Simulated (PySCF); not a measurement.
PySCF job for CH₆GeO₄, SMILES C[O][Ge]([OH])([OH])[OH], PBE0/def2-TZVP. The structure is a stationary point at B3LYP-D3(BJ)/def2-SVP. Other conformers were not sampled.

```python
import numpy as np
from pyscf import gto, scf, dft, lo
from pyscf.data import radii
from pyscf.prop.polarizability import rks as pol

mol = gto.M(
    atom='''
    C     2.40949788   -0.48284320   -0.09561753
    O     1.40330357    0.49846442    0.09146572
    Ge   -0.30459638    0.07209701    0.01102894
    O    -0.92436899   -0.88871609    1.35744858
    O    -1.17767960    1.60444430    0.01901875
    O    -0.51199688   -0.92208433   -1.43225818
    H     2.22810753   -1.09397848   -0.99667184
    H     2.48410716   -1.15994347    0.77498794
    H     3.37406806    0.03576800   -0.21162453
    H    -1.17754482   -0.33426887    2.10836414
    H    -0.65417867    2.31239458   -0.38179819
    H    -1.27852735   -1.50688300   -1.35787705
    ''',
    basis='def2-TZVP',
    charge=0,
    spin=0,
    max_memory=1600,
    verbose=4,
)
mf = dft.RKS(mol, xc='pbe0').density_fit(auxbasis='def2-universal-jkfit')
mf.grids.level = 3
mf.conv_tol = 1e-10
mf.max_cycle = 100
mf.kernel()
mf.analyze()

# [left out here: the lines that compute and print the populations, bond orders and multipoles]
```

Program output:

```
PySCF version 2.14.0

[INPUT] verbose = 4
[INPUT] num. atoms = 12
[INPUT] num. electrons = 76
[INPUT] charge = 0
[INPUT] spin (= nelec alpha-beta = 2S) = 0
[INPUT] symmetry False subgroup None
[INPUT] Mole.unit = angstrom
[INPUT] Symbol           X                Y                Z      unit          X                Y                Z       unit  Magmom
[INPUT]  1 C      2.409497880000  -0.482843200000  -0.095617530000 AA    4.553291090920  -0.912441409109  -0.180690944407 Bohr   0.0
[INPUT]  2 O      1.403303570000   0.498464420000   0.091465720000 AA    2.651859416924   0.941961236640   0.172845160586 Bohr   0.0
[INPUT]  3 Ge    -0.304596380000   0.072097010000   0.011028940000 AA   -0.575603736734   0.136243603300   0.020841676044 Bohr   0.0
[INPUT]  4 O     -0.924368990000  -0.888716090000   1.357448580000 AA   -1.746804229141  -1.679430012594   2.565206044380 Bohr   0.0
[INPUT]  5 O     -1.177679600000   1.604444300000   0.019018750000 AA   -2.225491906487   3.031960309120   0.035940228732 Bohr   0.0
[INPUT]  6 O     -0.511996880000  -0.922084330000  -1.432258180000 AA   -0.967533879832  -1.742486847453  -2.706575699868 Bohr   0.0
[INPUT]  7 H      2.228107530000  -1.093978480000  -0.996671840000 AA    4.210513007781  -2.067319713368  -1.883436813666 Bohr   0.0
[INPUT]  8 H      2.484107160000  -1.159943470000   0.774987940000 AA    4.694282196471  -2.191975478278   1.464514956441 Bohr   0.0
[INPUT]  9 H      3.374068060000   0.035768000000  -0.211624530000 AA    6.376064559043   0.067591724023  -0.399912402940 Bohr   0.0
[INPUT] 10 H     -1.177544820000  -0.334268870000   2.108364140000 AA   -2.225237209200  -0.631676616268   3.984230795454 Bohr   0.0
[INPUT] 11 H     -0.654178670000   2.312394580000  -0.381798190000 AA   -1.236218522832   4.369792448129  -0.721494013955 Bohr   0.0
[INPUT] 12 H     -1.278527350000  -1.506883000000  -1.357877050000 AA   -2.416066534266  -2.847596171763  -2.566015735332 Bohr   0.0

nuclear repulsion = 544.839292904138
[...]
MO #225 energy= 6.67014500516061   occ= 0
MO #226 energy= 6.79396552184797   occ= 0
MO #227 energy= 6.89297971380242   occ= 0
MO #228 energy= 6.93105802095338   occ= 0
MO #229 energy= 6.99399452091895   occ= 0
MO #230 energy= 7.02999171156244   occ= 0
MO #231 energy= 7.06932267489295   occ= 0
MO #232 energy= 7.07967822677157   occ= 0
MO #233 energy= 7.13236665846176   occ= 0
MO #234 energy= 7.2101449878357    occ= 0
MO #235 energy= 22.3564111716717   occ= 0
MO #236 energy= 43.5856166900253   occ= 0
MO #237 energy= 43.7442605594471   occ= 0
MO #238 energy= 43.7886796526099   occ= 0
MO #239 energy= 44.0219138538627   occ= 0
 ** Mulliken pop on meta-lowdin orthogonal AOs  **
 ** Mulliken pop  **
pop of  0 C 1s            1.99991
pop of  0 C 2s            1.02185
pop of  0 C 3s            0.00344
pop of  0 C 4s            0.00132
pop of  0 C 5s            0.00008
pop of  0 C 2px           0.95651
pop of  0 C 2py           0.97493
pop of  0 C 2pz           1.13549
pop of  0 C 3px           0.00342
pop of  0 C 3py           0.00548
pop of  0 C 3pz           0.00331
pop of  0 C 4px           0.00065
pop of  0 C 4py           0.00038
pop of  0 C 4pz           0.00043
pop of  0 C 3dxy          0.00217
pop of  0 C 3dyz          0.00264
pop of  0 C 3dz^2         0.00147
pop of  0 C 3dxz          0.00214
pop of  0 C 3dx2-y2       0.00266
pop of  0 C 4dxy          0.00020
pop of  0 C 4dyz          0.00013
pop of  0 C 4dz^2         0.00010
pop of  0 C 4dxz          0.00011
pop of  0 C 4dx2-y2       0.00017
pop of  0 C 4f-3          0.00055
pop of  0 C 4f-2          0.00018
pop of  0 C 4f-1          0.00120
pop of  0 C 4f+0          0.00003
pop of  0 C 4f+1          0.00009
pop of  0 C 4f+2          0.00004
pop of  0 C 4f+3          0.00013
pop of  1 O 1s            1.99995
pop of  1 O 2s            1.64995
pop of  1 O 3s            0.00372
pop of  1 O 4s            0.00076
pop of  1 O 5s            0.00008
pop of  1 O 2px           1.41392
pop of  1 O 2py           1.64877
pop of  1 O 2pz           1.86632
pop of  1 O 3px           0.00306
pop of  1 O 3py           0.00397
pop of  1 O 3pz           0.00578
pop of  1 O 4px           0.00107
pop of  1 O 4py           0.00051
pop of  1 O 4pz           0.00056
pop of  1 O 3dxy          0.00301
pop of  1 O 3dyz          0.00141
pop of  1 O 3dz^2         0.00199
pop of  1 O 3dxz          0.00057
pop of  1 O 3dx2-y2       0.00162
pop of  1 O 4dxy          0.00022
pop of  1 O 4dyz          0.00010
pop of  1 O 4dz^2         0.00026
pop of  1 O 4dxz          0.00013
pop of  1 O 4dx2-y2       0.00016
pop of  1 O 4f-3          0.00016
pop of  1 O 4f-2          0.00003
pop of  1 O 4f-1          0.00009
pop of  1 O 4f+0          0.00014
pop of  1 O 4f+1          0.00016
pop of  1 O 4f+2          0.00005
pop of  1 O 4f+3          0.00017
pop of  2 Ge 1s           1.99998
pop of  2 Ge 2s           1.99968
pop of  2 Ge 3s           1.99893
pop of  2 Ge 4s           0.82883
pop of  2 Ge 5s           0.00775
pop of  2 Ge 6s           0.00095
pop of  2 Ge 2px          1.99995
pop of  2 Ge 2py          1.99995
pop of  2 Ge 2pz          1.99995
pop of  2 Ge 3px          1.99978
pop of  2 Ge 3py          1.99978
pop of  2 Ge 3pz          1.99978
pop of  2 Ge 4px          0.51237
pop of  2 Ge 4py          0.49645
pop of  2 Ge 4pz          0.51680
pop of  2 Ge 5px          0.01251
pop of  2 Ge 5py          0.01145
pop of  2 Ge 5pz          0.01153
pop of  2 Ge 6px          0.00016
pop of  2 Ge 6py          0.00015
pop of  2 Ge 6pz          0.00015
pop of  2 Ge 3dxy         1.99942
pop of  2 Ge 3dyz         1.99942
pop of  2 Ge 3dz^2        1.99942
pop of  2 Ge 3dxz         1.99963
pop of  2 Ge 3dx2-y2      1.99946
pop of  2 Ge 4dxy         0.00610
pop of  2 Ge 4dyz         0.00816
pop of  2 Ge 4dz^2        0.00690
pop of  2 Ge 4dxz         0.00894
pop of  2 Ge 4dx2-y2      0.00759
pop of  2 Ge 5dxy         0.00217
pop of  2 Ge 5dyz         0.00217
pop of  2 Ge 5dz^2        0.00222
pop of  2 Ge 5dxz         0.00409
pop of  2 Ge 5dx2-y2      0.00221
pop of  2 Ge 6dxy         0.00081
pop of  2 Ge 6dyz         0.00034
pop of  2 Ge 6dz^2        0.00057
pop of  2 Ge 6dxz         0.00060
pop of  2 Ge 6dx2-y2      0.00085
pop of  2 Ge 4f-3         0.00165
pop of  2 Ge 4f-2         0.00141
pop of  2 Ge 4f-1         0.00102
pop of  2 Ge 4f+0         0.00211
pop of  2 Ge 4f+1         0.00064
pop of  2 Ge 4f+2         0.00197
pop of  2 Ge 4f+3         0.00090
pop of  3 O 1s            1.99995
pop of  3 O 2s            1.67313
pop of  3 O 3s            0.00343
pop of  3 O 4s            0.00099
pop of  3 O 5s            0.00008
pop of  3 O 2px           1.83585
pop of  3 O 2py           1.71365
pop of  3 O 2pz           1.48745
pop of  3 O 3px           0.00524
pop of  3 O 3py           0.00298
pop of  3 O 3pz           0.00411
pop of  3 O 4px           0.00046
pop of  3 O 4py           0.00090
pop of  3 O 4pz           0.00072
pop of  3 O 3dxy          0.00249
pop of  3 O 3dyz          0.00438
pop of  3 O 3dz^2         0.00077
pop of  3 O 3dxz          0.00074
pop of  3 O 3dx2-y2       0.00283
pop of  3 O 4dxy          0.00021
pop of  3 O 4dyz          0.00028
pop of  3 O 4dz^2         0.00011
pop of  3 O 4dxz          0.00013
pop of  3 O 4dx2-y2       0.00031
pop of  3 O 4f-3          0.00002
pop of  3 O 4f-2          0.00019
pop of  3 O 4f-1          0.00030
pop of  3 O 4f+0          0.00009
pop of  3 O 4f+1          0.00018
pop of  3 O 4f+2          0.00010
pop of  3 O 4f+3          0.00003
pop of  4 O 1s            1.99995
pop of  4 O 2s            1.67227
pop of  4 O 3s            0.00335
pop of  4 O 4s            0.00101
pop of  4 O 5s            0.00008
pop of  4 O 2px           1.74019
pop of  4 O 2py           1.46235
pop of  4 O 2pz           1.83210
pop of  4 O 3px           0.00337
pop of  4 O 3py           0.00411
pop of  4 O 3pz           0.00480
pop of  4 O 4px           0.00081
pop of  4 O 4py           0.00085
pop of  4 O 4pz           0.00041
pop of  4 O 3dxy          0.00369
pop of  4 O 3dyz          0.00112
pop of  4 O 3dz^2         0.00183
pop of  4 O 3dxz          0.00305
pop of  4 O 3dx2-y2       0.00158
pop of  4 O 4dxy          0.00026
pop of  4 O 4dyz          0.00010
pop of  4 O 4dz^2         0.00022
pop of  4 O 4dxz          0.00026
pop of  4 O 4dx2-y2       0.00020
pop of  4 O 4f-3          0.00003
pop of  4 O 4f-2          0.00018
pop of  4 O 4f-1          0.00013
pop of  4 O 4f+0          0.00019
pop of  4 O 4f+1          0.00006
pop of  4 O 4f+2          0.00007
pop of  4 O 4f+3          0.00025
pop of  5 O 1s            1.99995
pop of  5 O 2s            1.67221
pop of  5 O 3s            0.00341
pop of  5 O 4s            0.00096
pop of  5 O 5s            0.00008
pop of  5 O 2px           1.64509
pop of  5 O 2py           1.65796
pop of  5 O 2pz           1.73176
pop of  5 O 3px           0.00359
pop of  5 O 3py           0.00474
pop of  5 O 3pz           0.00383
pop of  5 O 4px           0.00049
pop of  5 O 4py           0.00062
pop of  5 O 4pz           0.00100
pop of  5 O 3dxy          0.00271
pop of  5 O 3dyz          0.00247
pop of  5 O 3dz^2         0.00295
pop of  5 O 3dxz          0.00223
pop of  5 O 3dx2-y2       0.00096
pop of  5 O 4dxy          0.00016
pop of  5 O 4dyz          0.00032
pop of  5 O 4dz^2         0.00026
pop of  5 O 4dxz          0.00023
pop of  5 O 4dx2-y2       0.00007
pop of  5 O 4f-3          0.00033
pop of  5 O 4f-2          0.00010
pop of  5 O 4f-1          0.00021
pop of  5 O 4f+0          0.00002
pop of  5 O 4f+1          0.00008
pop of  5 O 4f+2          0.00005
pop of  5 O 4f+3          0.00013
pop of  6 H 1s            0.87932
pop of  6 H 2s            0.00485
pop of  6 H 3s            0.00256
pop of  6 H 2px           0.00020
pop of  6 H 2py           0.00033
pop of  6 H 2pz           0.00071
pop of  7 H 1s            0.88579
pop of  7 H 2s            0.00464
pop of  7 H 3s            0.00244
pop of  7 H 2px           0.00014
pop of  7 H 2py           0.00036
pop of  7 H 2pz           0.00069
pop of  8 H 1s            0.86860
pop of  8 H 2s            0.00512
pop of  8 H 3s            0.00246
pop of  8 H 2px           0.00062
pop of  8 H 2py           0.00031
pop of  8 H 2pz           0.00008
pop of  9 H 1s            0.62715
pop of  9 H 2s            0.00783
pop of  9 H 3s            0.00578
pop of  9 H 2px           0.00171
pop of  9 H 2py           0.00135
pop of  9 H 2pz           0.00097
pop of  10 H 1s           0.62630
pop of  10 H 2s           0.00793
pop of  10 H 3s           0.00578
pop of  10 H 2px          0.00142
pop of  10 H 2py          0.00098
pop of  10 H 2pz          0.00164
pop of  11 H 1s           0.62676
pop of  11 H 2s           0.00787
pop of  11 H 3s           0.00578
pop of  11 H 2px          0.00119
pop of  11 H 2py          0.00135
pop of  11 H 2pz          0.00151
 [note: PySCF takes these on meta-Lowdin orbitals]
 ** Mulliken atomic charges  **
charge of    0C =     -0.12121
charge of    1O =     -0.60869
charge of    2Ge =      1.54237
charge of    3O =     -0.74210
charge of    4O =     -0.73889
charge of    5O =     -0.73897
charge of    6H =      0.11204
charge of    7H =      0.10594
charge of    8H =      0.12280
charge of    9H =      0.35521
charge of   10H =      0.35596
charge of   11H =      0.35554
Dipole moment(X, Y, Z, Debye):  0.28733,  0.07190,  0.42685
Mulliken charges [-0.2226 -0.3963  0.9035 -0.5578 -0.552  -0.5584  0.1383  0.1222  0.1295
  0.3304  0.3321  0.3311] spin [0. 0. 0. 0. 0. 0. 0. 0. 0. 0. 0. 0.]
lowdin charges [-0.377  -0.0319  0.2112 -0.2223 -0.2199 -0.215   0.1084  0.1052  0.1103
  0.1766  0.1775  0.177 ] spin [0. 0. 0. 0. 0. 0. 0. 0. 0. 0. 0. 0.]
meta_lowdin charges [-0.1212 -0.6087  1.5424 -0.7421 -0.7389 -0.739   0.112   0.1059  0.1228
  0.3552  0.356   0.3555] spin [0. 0. 0. 0. 0. 0. 0. 0. 0. 0. 0. 0.]
IAO charges [-0.2027 -0.628   1.6056 -0.7767 -0.7741 -0.7739  0.1385  0.133   0.1532
  0.3747  0.3754  0.375 ] spin [0. 0. 0. 0. 0. 0. 0. 0. 0. 0. 0. 0.]
bond order C1-O2: Mayer 0.967, Wiberg (Lowdin) 1.555
bond order C1-Ge3: Mayer 0.035, Wiberg (Lowdin) 0.171
bond order O2-Ge3: Mayer 1.051, Wiberg (Lowdin) 1.352
bond order Ge3-O4: Mayer 1.090, Wiberg (Lowdin) 1.473
bond order Ge3-O5: Mayer 1.104, Wiberg (Lowdin) 1.478
bond order Ge3-O6: Mayer 1.098, Wiberg (Lowdin) 1.471
bond order C1-H7: Mayer 0.966, Wiberg (Lowdin) 0.937
bond order C1-H8: Mayer 0.970, Wiberg (Lowdin) 0.942
bond order C1-H9: Mayer 0.967, Wiberg (Lowdin) 0.940
bond order O4-H10: Mayer 0.877, Wiberg (Lowdin) 1.038
bond order O5-H11: Mayer 0.876, Wiberg (Lowdin) 1.036
bond order O6-H12: Mayer 0.876, Wiberg (Lowdin) 1.038
dipole / D [0.2873 0.0719 0.4269] traceless quadrupole (Buckingham) / D A [[ 0.6994  1.3863 -0.2295]
 [ 1.3863  0.3986  0.5197]
 [-0.2295  0.5197 -1.098 ]]
ESP charges [-0.1216 -0.4318  1.0696 -0.6901 -0.7183 -0.6758  0.102   0.0815  0.1089
  0.4237  0.4268  0.4251]
Isotropic polarizability 52.2336235093
Polarizability anisotropy 7.45424970215
 [note: both in bohr^3. This anisotropy is taken from the diagonal elements only, so it depends on the axes; the rotation-invariant value also counts the off-diagonal elements (xy -1.74, xz -1.66, yz 0.35) and is larger]
```

The run converged.

Cost: about 110 core-seconds (a rough figure).
